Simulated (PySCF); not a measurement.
A GIAO shielding run with PySCF 2.14.0 with density-fitted response routines (density fitting, non-relativistic, gas phase) on `O1[C@@H](F)C[C@@H](CF)[SiH2]CC1`, C6H12F2OSi:

```
$ OMP_NUM_THREADS=1 python probes_run.py task.json out

{"job": {"kind": "nmr", "xc": "PBE0", "basis": "pcSseg-1"}, "charge": 0, "multiplicity": 1}
F      2.696618    -0.674557     1.440774
C      2.577043    -0.676483     0.070972
C      1.182699    -0.239059    -0.346715
C      0.993112     1.250417    -0.065777
C     -0.460707     1.621060    -0.308853
F     -0.617939     2.994645    -0.247329
O     -1.252763     1.049581     0.663515
C     -2.360135     0.278313     0.214375
C     -1.846124    -1.064863    -0.288063
Si    -0.137906    -1.326177     0.532882
H      2.785210    -1.700080    -0.254242
H      3.354036    -0.000647    -0.305457
H      1.120232    -0.399376    -1.428565
H      1.220354     1.463150     0.980094
H      1.635514     1.866650    -0.699090
H     -0.778450     1.342317    -1.326558
H     -2.936839     0.832223    -0.535401
H     -2.975852     0.146244     1.105150
H     -2.539301    -1.859783    -0.028276
H     -1.757421    -1.068230    -1.374608
H     -0.160832    -1.101095     1.971891
H      0.249041    -2.714863     0.228432
```

Hardware: 1 thread of an Intel Xeon, shared host. The job also computes population analyses, field gradients, ring-centre shieldings.

(1) How large is the calculation?

(2) How long does it take, and how much memory does it need?

Results:

(1) 88 electrons, 237 basis functions and 1250 auxiliary functions.

(2) 2.6 min of wall time, with 14 SCF cycles and 4 response iterations; peak memory 1.1 GiB. Times on a shared host scatter by some tens of per cent.
